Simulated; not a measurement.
Removal energies from the polonium ion Po9+, [Xe] 4f14 5d7, by Delta-SCF beside the eigenvalue of the level emptied. Calculated with a radial shooting solver on a logarithmic mesh with Libxc functionals: scalar-relativistic Kohn-Sham, LDA (Slater exchange, Perdew-Wang correlation), spin-polarised, spherical densities, finite nucleus; Fermi nuclear charge, rms radius of each element as measured or else 0.836 A^(1/3) + 0.57 fm. Open shells are filled with parallel spins first.

| removed from | final configuration | Delta-SCF (eV) | -eigenvalue (eV) |
|---|---|---|---|
| 5d | [Xe] 4f14 5d6 | 167.88 | 158.05 |
| 5p | [Kr] 4d10 4f14 5s2 5p5 5d7 | 247.16 | 235.99 |
| 5s | [Kr] 4d10 4f14 5s1 5p6 5d7 | 315.95 | 303.81 |
| 4f | [Xe] 4f13 5d7 | 329.38 | 310.09 |

Cost: 5 timed runs behind this took 0.33 to 0.34 s of wall time each (median 0.33 s), on one thread (processor not recorded).
